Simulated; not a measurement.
Reactions of CH6FNOSi, SMILES `N[SiH](F)CO`.

Gas-phase electronic energies from the program, PBE0-D4/def2-TZVP geometries. CBS: MP2 limit from def2 TZ/QZ plus the TZ coupled-cluster correction, frozen cores. This one scheme is used for every species. DFT in def2-TZVPP. B3LYP here is the variant with VWN-RPA as its local correlation; programs differ in this. For As, Ga outer-core shells are correlated without core-valence functions, which leaves a few kJ/mol of doubt a bond. Scalar relativity is left out up to krypton. One conformer a species, not always the lowest.

```json
{"reaction": "`N[SiH](F)CO` + `CF` → `OC[SiH](F)CF` + NH₃", "B2PLYP (kcal/mol)": "22.1", "B3LYP-D4 (kcal/mol)": "21.3", "HF/CBS(def2) (kcal/mol)": "25.4"}
{"reaction": "`N[SiH](F)CO` + `C=O` → `N[SiH](C=O)CO` + H–F", "B2PLYP (kcal/mol)": "43.1", "B3LYP-D4 (kcal/mol)": "41.6", "HF/CBS(def2) (kcal/mol)": "48.0"}
{"reaction": "`N[SiH](F)CO` + `[F][GaH][SiH3]` → `N[SiH2]CO` + `[F][Ga]([F])[SiH3]`", "B2PLYP (kcal/mol)": "13.3", "B3LYP-D4 (kcal/mol)": "13.8", "HF/CBS(def2) (kcal/mol)": "16.2"}
{"reaction": "`N[SiH](F)CO` + `CO[SiH](N)O` → `CO[Si@@H](N)[Si@H](N)F` + `OCO`", "B2PLYP (kcal/mol)": "39.9", "B3LYP-D4 (kcal/mol)": "37.2", "HF/CBS(def2) (kcal/mol)": "43.6"}
{"reaction": "`N[SiH](F)CO` + `N[SiH](O)S` → `N[Si@H](F)S[Si@@H](N)O` + CH₃OH", "B2PLYP (kcal/mol)": "-21.0", "B3LYP-D4 (kcal/mol)": "-22.4", "HF/CBS(def2) (kcal/mol)": "-18.1"}
{"reaction": "`N[SiH](F)CO` + H₂ → `N[SiH2]CO` + H–F", "B2PLYP (kcal/mol)": "33.5", "B3LYP-D4 (kcal/mol)": "33.5", "HF/CBS(def2) (kcal/mol)": "35.0"}
{"reaction": "`N[SiH](F)CO` + `C[SiH](S)Cl` → `OC[SiH2]F` + `C[Si](N)(S)Cl`", "B2PLYP (kcal/mol)": "2.3", "B3LYP-D4 (kcal/mol)": "1.7", "HF/CBS(def2) (kcal/mol)": "2.9"}
{"reaction": "`N[SiH](F)CO` + `FCC=C(F)F` → `OC[SiH](F)CF` + `NC=C(F)F`", "B2PLYP (kcal/mol)": "32.0", "B3LYP-D4 (kcal/mol)": "30.3", "HF/CBS(def2) (kcal/mol)": "34.9"}
{"reaction": "`N[SiH](F)CO` + `[AsH3]` → `OC[AsH2]` + `N[SiH2]F`", "B2PLYP (kcal/mol)": "6.1", "B3LYP-D4 (kcal/mol)": "6.9", "HF/CBS(def2) (kcal/mol)": "6.7"}
{"reaction": "`N[SiH](F)CO` → `N[Si]F` + CH₃OH", "B2PLYP (kcal/mol)": "27.3", "B3LYP-D4 (kcal/mol)": "27.7", "HF/CBS(def2) (kcal/mol)": "27.7"}
```

(1) Give the CCSD(T)/CBS values in the same order. (Best estimate.)

Largest T1 diagnostic: 0.015, for `C=O`.

Results:

(1) The calculation gave: 21.8, 40.9, 14.3, 40.0, -21.9, 32.8, 2.0, 32.6, 6.6, 30.0 kcal/mol.

Wall times of runs on species here (2 to 16 atoms): PBE0-D4/def2-TZVPP single point (26 runs), 0.05 to 7 s each on 2 to 4 threads, plus one NVIDIA H100 GPU for 3 of the runs; B3LYP-D4/def2-TZVPP single point (26 runs), 0.1 to 12 s each on 2 to 4 threads, plus one NVIDIA H100 GPU for 3 of the runs; CCSD(T)/def2-TZVPP single point (26 runs), 0.1 s to 7.9 min each on 2 to 4 threads, plus one NVIDIA H100 GPU for 3 of the runs; PBE0-D4/def2-TZVP vibrational analysis (22 runs), 0.15 s to 4.3 min each on 2 to 4 threads, plus one NVIDIA H100 GPU for one of the runs. They ran on various AMD EPYC, Arm Neoverse and Intel Xeon processors (where recorded). Some hosts and some GPUs were shared, so the times are rough. The program was a development build.
